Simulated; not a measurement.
The numbers below are computed, except where a source is named.
Species: neutral meitnerium. Configuration: [Rn] 5f14 6d7 7s2 (a chosen configuration; the ground configuration is not known). Level of theory: scalar-relativistic Kohn-Sham, LDA (Slater exchange, VWN5 correlation), spin-unpolarised, spherical densities, point nucleus; hard spherical wall at 15 bohr (a radial shooting solver on a logarithmic mesh with Libxc functionals).

Unscreened Slater integrals over Kohn-Sham orbitals (eV). Empty in this configuration: 7p.

integral     value
F0(6d,6d)   12.467
F2(6d,6d)   6.4440
F4(6d,6d)   4.2463
F0(6d,7s)   10.306
G2(6d,7s)   3.8293
F0(6d,5f)   15.959
F2(6d,5f)   4.4733
F4(6d,5f)   2.1842
G1(6d,5f)   1.5802
G3(6d,5f)   1.3778
G5(6d,5f)   1.0986
F0(6d,6p)   14.796
F2(6d,6p)   6.9194
G1(6d,6p)   7.5527
G3(6d,6p)   4.7277
F0(6d,7p)   6.7240
F2(6d,7p)   2.0892
G1(6d,7p)   1.2197
G3(6d,7p)  0.86555
F0(7s,7s)   9.1961
F0(7s,5f)   11.821
G3(7s,5f)  0.47026
F0(7s,6p)   11.313
G1(7s,6p)   1.2284
F0(7s,7p)   6.4560
G1(7s,7p)   2.8270
F0(5f,5f)   31.688
F2(5f,5f)   16.084
F4(5f,5f)   10.689
F6(5f,5f)   7.9289
F0(5f,6p)   22.780
F2(5f,6p)   9.2765
G2(5f,6p)   4.6956
G4(5f,6p)   3.6932
F0(5f,7p)   7.0992
F2(5f,7p)  0.68279
G2(5f,7p)  0.13939
G4(5f,7p)  0.12497
F0(6p,6p)   19.451
F2(6p,6p)   10.644
F0(6p,7p)   6.9640
F2(6p,7p)   1.2239
G0(6p,7p)  0.16831
G2(6p,7p)  0.23013
F0(7p,7p)   5.3339
F2(7p,7p)   2.7744

Derived for the open shells (J is the average intra-shell exchange parameter used in DFT+U). 6d: Racah B = F2/49 - 5 F4/441 = 0.08337 eV, C = 35 F4/441 = 0.3370 eV, C/B = 4.04, F4/F2 = 0.659, J = (F2 + F4)/14 = 0.7636 eV.

Timing: the run behind this took 0.29 s of wall time on one thread (processor not recorded).
